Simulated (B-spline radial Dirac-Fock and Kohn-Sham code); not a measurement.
**Core and valence levels of Cr⁴⁺**

System: Cr⁴⁺ in the configuration 1s2 2s2 2p6 3s2 3p6 3d2, inside a Watson sphere of charge -4 and radius 2.2 Å (a model of the Madelung potential; inside it an electron's potential energy is raised by 26.2 eV); nuclear rms radius 3.6452 fm (A = 52).

Input of the calculation (task.json; shells as n, l, electrons):

```json
{"items": [{
  "Z": 24,
  "q": 4,
  "cfg": [[1, 0, 2], [2, 0, 2], [2, 1, 6], [3, 0, 2], [3, 1, 6], [3, 2, 2]],
  "A": 52,
  "rrms": 3.6452,
  "watson": [-4, 2.2],
  "do": ["binding"]
}]}
```

Command: `python xray_run.py task.json out`

Level of theory: Dirac-Fock energy differences between relaxed states, corrected for Breit and QED terms; a B-spline atomic structure program. No correlation. Energies are counted from the vacuum level.

All terms are in eV, carry their sign (relaxation lowers the binding energy) and add up to the binding energy; ⟨r⟩ is the mean radius of the orbital in the initial state.

```tsv
subshell	−ε (Koopmans)	relaxation	Breit	QED	binding energy	⟨r⟩ (bohr)
K (1s)	6082.0	-34.35	-6.01	-2.73	6039.0	0.064
L1 (2s)	762.6	-11.84	-0.37	-0.26	750.2	0.291
L2 (2p1/2)	649.5	-13.31	-0.64	0.04	635.6	0.257
L3 (2p3/2)	640.7	-13.15	-0.40	0.02	627.2	0.260
M1 (3s)	126.0	-1.90	-0.04	-0.04	124.0	0.875
M2 (3p1/2)	90.51	-1.82	-0.07	0.01	88.64	0.915
M3 (3p3/2)	89.33	-1.78	-0.03	0.00	87.52	0.922
M4,5 (3d)	42.30	-1.40	0.01	0.00	40.92	1.016
```

For the deepest level, K (1s), the Breit terms make up -0.100 % of the binding energy, QED -0.045 % and orbital relaxation -0.569 %.

Spin-orbit splittings: 2p 8.42 eV, 3p 1.11 eV.
